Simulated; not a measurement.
All-electron atom: Mg XII in 1s0.75 2p0.25 (fractional occupations, a model configuration).

Method: non-relativistic Kohn-Sham, r2SCAN, spin-polarised, spherical densities, point nucleus; open shells are filled with parallel spins first; meta-GGA in the generalised Kohn-Sham scheme; computed with a radial shooting solver on a logarithmic mesh with Libxc functionals.

Energy parts (Ry):
part                      energy
total                 -117.05683
kinetic                117.04717
electron-nucleus      -234.03620
Hartree                  5.42091
exchange-correlation    -5.48871

Orbitals (lengths in bohr, moments of r in powers of bohr; r(max) is where P^2 peaks; r(90%) holds 90 % of the orbital's charge):
orbital  occ.  eigenvalue (Ry)  r(90%)     <r^4>     <r>   r(max)
1s up    0.75        -140.5583   0.221  0.001080  0.1247  0.08303
2s up       0        -33.03227   0.779    0.1532  0.5123   0.4449
2p up    0.25        -32.49318   0.692   0.09411  0.4317   0.3451
3p up       0        -14.04024    1.61     2.803   1.090    1.043
3d up       0        -13.95219    1.39     1.509  0.9191   0.7856

The highest occupied level is 2p up at -442.09 eV. The configuration is held as typed, so some empty levels lie below it. Virial ratio -V/T = 2.00008. The spin density at the nucleus is 415.9 e/bohr^3 (1s 415.9), a Fermi contact field of 2.18e+04 T. The density falls to 0.001 e/bohr^3 at r = 1.05 bohr.

Run on one thread of a shared host, so times are rough (Arm Neoverse V2): 0.04 s of CPU time, 0.04 s wall, 8 iterations on 2476 mesh points.
